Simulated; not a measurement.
Values are calculated unless marked as measured or tabulated.
Neutral holmium, configuration [Kr] 4d10 4f11 5s2 5p5 6s2 7s1 (not the ground configuration). Level of theory: scalar-relativistic Kohn-Sham, PBE, spin-polarised, spherical densities, finite nucleus; open shells are filled with parallel spins first (spin-orbit coupling, left out, can overturn this in heavy ions); Fermi nuclear charge, rms radius 5.2022 fm (a radial shooting solver on a logarithmic mesh with Libxc functionals).

Radial electron density D(r) = 4 pi r^2 rho(r):

r (bohr)   D(r) (e/bohr)  spin D(r)
0.0007464          3.101  0.0000249
0.001045           5.358  0.0000435
0.001462           9.105  0.0000755
0.002029           14.95   0.000129
0.002839           24.08   0.000225
0.003973           37.14   0.000405
0.00556            53.91   0.000775
0.00778            72.02    0.00163
0.0108             85.86    0.00365
0.01511            89.91    0.00855
0.02115            83.56     0.0189
0.02959            80.18     0.0356
0.04141            96.17     0.0491
0.05795            118.5     0.0364
0.08044            111.2    0.00443
0.1126             90.96     0.0613
0.1575             103.7      0.338
0.2204             93.66      0.926
0.3084             51.51       2.25
0.4282             54.75       3.77
0.5992             49.10       3.70
0.8384             23.51       2.80
1.173              12.52       2.12
1.642              6.018       1.06
2.279              2.015      0.293
3.189             0.9539     0.0476
4.463             0.3854   -0.00625
6.245             0.1422     0.0760
8.739             0.1716      0.168
12.13            0.06272     0.0627
16.98           0.005781    0.00578

D(r) has 5 maxima, at r = 0.0143, 0.0638, 0.178, 0.487, 8.26 bohr, and minima at 0.0273, 0.116, 0.345, 6.20 bohr, inside which lie 1.93, 11.09, 29.50, 66.05 electrons.

The calculation behind this took 0.51 s on one thread of Arm Neoverse N1. The host was shared, so the time is rough.
